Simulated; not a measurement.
Species: S₂ (charge 0, singlet). SMILES: S=S
The singlet is run as a restricted closed shell and is an excited state: the ground state of S₂ is the triplet (³Σg⁻), whose electron affinity is lower than the values here.
Structure (B3LYP-D3(BJ)/def2-TZVP minimum search):
```xyz
2

S      0.0000     0.0000    -0.9528
S      0.0000     0.0000     0.9528
```

Wanted: vertical electron affinity (to the doublet state of charge -1; a negative value means that the extra electron is unbound and the number depends on the basis; each state is the SCF solution reached for its spin; for the singlet the Hartree-Fock reference is unstable and T1 is 0.014), in eV. Cores are frozen in MP2, double hybrids, RPA and coupled cluster. Open shells: UHF or UKS. Spin-orbit coupling is left out. Non-relativistic. Rows without aug- sets lack part of the diffuse shells that anions need, so they hang on the basis. CBS marks a two-point X^-3 extrapolation of the correlation energy; Hartree-Fock from the larger set.

```csv
level,program,vertical electron affinity (eV)
SVWN5/def2-TZVPD,unnamed code,?
PBE/def2-TZVPD,unnamed code,2.39
r2SCAN/def2-TZVPD,unnamed code,2.57
B3LYP/def2-TZVPD,unnamed code,2.50
PBE0/def2-TZVPD,unnamed code,2.54
CAM-B3LYP/def2-TZVPD,unnamed code,2.57
CCSD/aug-cc-pV(D+d)Z,unnamed code,2.12
CCSD/def2-SVPD,unnamed code,2.14
CCSD/aug-cc-pV(T+d)Z,unnamed code,2.25
CCSD/aug-cc-pV(Q+d)Z,unnamed code,?
CCSD/def2-QZVPPD,unnamed code,2.29
"CCSD/CBS(aug-cc-pV(T+d)Z,aug-cc-pV(Q+d)Z)",unnamed code,2.37
"CCSD/CBS(def2-TZVPPD,def2-QZVPPD)",unnamed code,?
CCSD(T)/aug-cc-pV(D+d)Z,unnamed code,?
CCSD(T)/def2-SVPD,unnamed code,2.06
CCSD(T)/aug-cc-pV(T+d)Z,unnamed code,2.18
CCSD(T)/def2-TZVPPD,unnamed code,2.14
CCSD(T)/aug-cc-pV(Q+d)Z,unnamed code,2.26
CCSD(T)/def2-QZVPPD,unnamed code,?
"CCSD(T)/CBS(def2-TZVPPD,def2-QZVPPD)",unnamed code,2.29
"CCSD(T)/CBS(aug-cc-pV(T+d)Z,aug-cc-pV(Q+d)Z)",unnamed code,2.31
```

Q: Fill in the missing entries.

A: 
- SVWN5/def2-TZVPD, vertical electron affinity (eV): 2.47
- CCSD/aug-cc-pV(Q+d)Z, vertical electron affinity (eV): 2.32
- CCSD/CBS(def2-TZVPPD,def2-QZVPPD), vertical electron affinity (eV): 2.36
- CCSD(T)/aug-cc-pV(D+d)Z, vertical electron affinity (eV): 2.04
- CCSD(T)/def2-QZVPPD, vertical electron affinity (eV): 2.23
